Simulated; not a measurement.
The numbers below are computed, except where a source is named.
Exchange energies: the exact (Fock) value of the Kohn-Sham orbitals and density-functional approximations, in hartree. Species: In2+ [Kr] 4d10 5s1; H 1s1; Sb [Kr] 4d10 5s2 5p3; P [Ne] 3s2 3p3. Code: a radial shooting solver on a logarithmic mesh with Libxc functionals. Model: non-relativistic Kohn-Sham, exchange-only PBE, spin-polarised, spherical densities, point nucleus. Every spin shell is full or empty, so the densities are truly spherical. Functionals are evaluated on that one density, not self-consistently.

functional      In2+          H        Sb         P
exact       -153.319  -0.305509  -163.701  -22.5812
LDA          -145.80   -0.26281   -155.81   -20.760
B88          -153.36   -0.30438   -163.73   -22.585
PBEsol       -149.82   -0.28746   -160.01   -21.788
PW86         -153.04   -0.30635   -163.37   -22.710
OPTX         -155.19   -0.30497   -165.73   -22.590
WC           -151.98   -0.29460   -162.30   -22.220
AM05         -146.33   -0.27268   -156.34   -20.992
SOGGA        -149.80   -0.28680   -159.99   -21.779
r2SCAN       -153.18   -0.30638   -163.53   -22.592
TASK         -149.89   -0.30638   -160.05   -21.910

Timing: 4 timed runs behind this took 0.09 to 0.31 s of wall time each, on one thread (processor not recorded).
